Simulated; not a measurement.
Ideal-gas functions of C$_{2}$HF$_{2}$Si (`[C]#C[SiH](F)F`) radical at 600 K and 1 bar, from a frequency run at PBE0-D4/def2-TZVP.

Molar mass 91.11 g/mol, point group Cs (symmetry number 1), electronic degeneracy 2, moments of inertia 72.646, 159.891, 211.173 u Å². Harmonic wavenumbers (cm⁻¹, unscaled): 119, 146, 295, 316, 397, 650, 831, 835, 906, 980, 2175, 2318.

Use S(trans) = R[1.5 ln M + 2.5 ln T − 1.1517]; rotational temperatures θ = 24.2544 K / I; S(rot) = R[ln(√π/σ · √(T³/θAθBθC)) + 1.5]; for each mode x = 1.438777 ν̃/T, S = R[x/(eˣ − 1) − ln(1 − e⁻ˣ)] and H = RT x/(eˣ − 1); 1 cm⁻¹ = 0.0119627 kJ/mol; R = 8.31446 J/(mol·K).

Q: By hand: the entropy, in J/(mol·K).

A: Translation 179.7. Rotation: θ = 0.3339, 0.1517, 0.1149 K, giving 118.4. Vibration, mode by mode: 18.77, 17.08, 11.36, 10.82, 9.03, 5.42, 3.83, 3.80, 3.33, 2.89, 0.28, 0.21, in all 86.8. Electronic 5.8. Sum 390.7 J/(mol·K).

Q: By hand: H − E and G − E in kJ/mol, counted from the electronic energy.

A: Zero-point energy ½ × 9968 × 0.0119627 = 59.6; thermal vibration 26.3; translation, rotation and pV give 4 RT = 20.0. H − E = 105.9 kJ/mol, and G − E = 105.9 − 600 × 390.7/1000 = -128.5 kJ/mol.

Vibration gives 22 % of the entropy, 35.9 J/(mol·K) of it from the modes under 150 cm⁻¹: soft modes count most, and the harmonic formula is weakest for them.

Wall-clock times of runs on this molecule (6 atoms): PBE0-D4/def2-TZVP relaxation, 30 s; PBE0-D4/def2-TZVP vibrational analysis, 46 s. They ran on 4 threads (processor not recorded). The program was a development build.
